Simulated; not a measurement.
Reactions of C₅H₁₂, SMILES `CCC(C)C`.

Isolated molecules relaxed with PBE0-D4/def2-TZVP; ΔE leaves out vibrations. CCSD(T)/CBS adds triple-zeta CCSD(T) − MP2 to the extrapolated MP2 energy (def2 sets, frozen cores). This one scheme is used for every species, atoms too. DFT in def2-TZVPP. Open shells (•) are unrestricted, without spin–orbit coupling. Spin–orbit coupling would lower the free atoms: a little for Cl, F. def2 core potentials past Kr. Bonds to Ge, Mg, Sn, Te, Zn are less sure, by a few kJ/mol each and by 10 to 20 or more in all where they break to atoms, as the def2 sets lack core-valence functions. Scalar relativity is left out up to krypton. Each species was taken in one conformer, which may not be the lowest.

```
                                                          reaction  r2SCAN-D4 (eV)  CCSD/CBS(def2) (eV)
                       `CCC(C)C` + `[SiH3]`• → `CC[C](C)C`• + SiH₄            0.22                 0.31
            `CCC(C)C` + `[OH][Sn][Cl]` → `CC(C)[O][Sn][Cl]` + `CC`            0.20                 0.26
                 `CCC(C)C` + `CC(C)(C)O` → `CCC(C)OC(C)(C)C` + CH₄            0.18                 0.28
                    `CCC(C)C` + `[MgH][SH]` → `C[S][MgH]` + `CCCC`            0.37                 0.39
        `CCC(C)C` + `[CH3][Zn][TeH]` → `[CH3][Zn][Te]C` + `CC(C)C`            0.04                 0.04
                                `CCC(C)C` + HCl → `CC(C)CCl` + CH₄            0.01                 0.07
                               `CCC(C)C` + F• → `CC[C](C)C`• + H–F           -1.75                -1.58
`CCC(C)C` + `C[O][GeH]([OH])[O]C` → `CC[O][GeH]([O]C)[O]C` + `CCC`            0.47                 0.52
                              `CCC(C)C` + Cl• → `CC[C](C)C`• + HCl           -0.39                -0.09
                       `CCC(C)C` + `OB(S)Cl` → `COB(S)Cl` + `CCCC`            0.54                 0.57
```

(1) Give the CCSD(T)/CBS values in the same order. (Estimate.)

Largest T1 diagnostic: 0.017, for `[OH][Sn][Cl]`.

## Answers

(1) Computed: 0.34, 0.25, 0.24, 0.39, 0.02, 0.06, -1.62, 0.53, -0.11, 0.58 eV.

Wall-clock times of runs on species here (2 to 27 atoms): PBE0-D4/def2-TZVPP single point (24 runs), 0.15 to 21 s each on 2 to 6 threads, plus one NVIDIA H100 GPU for 6 of the runs; PBE0-D4/def2-TZVP vibrational analysis (17 runs), 1.2 s to 5 min each on 2 to 4 threads, plus one NVIDIA H100 GPU for one of the runs. They ran on various AMD EPYC, Arm Neoverse and Intel Xeon processors (where recorded). Some hosts and some GPUs were shared, and the program was a development build.
